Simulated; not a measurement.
CHOS, SMILES `O=C[S+]` (charge 1, multiplicity 3).

Z-matrix (Å, degrees):
```
C
O 1 1.1849
H 1 1.0958 2 130.96
S 1 1.8558 3 123.73 2 179.99
```
Charge +1, spin multiplicity 3.

Frozen-core energies in 6-31g from the program at a geometry from B3LYP-D3(BJ)/def2-TZVP; the HF reference has <S^2> = 2.23 and the T1 diagnostic is 0.065.

```
level     energy (Ha)  difference from CCSDTQ (mHa)
--------  -----------  ----------------------------
HF         -510.35723                        263.79
MP2        -510.57570                         45.32
CCSD       -510.61010                         10.91
CCSD(T)    -510.61862                          2.40
CCSDT      -510.61999                          1.02
CCSDT(Q)   -510.62144                         -0.42
CCSDTQ     -510.62102                          0.00
```
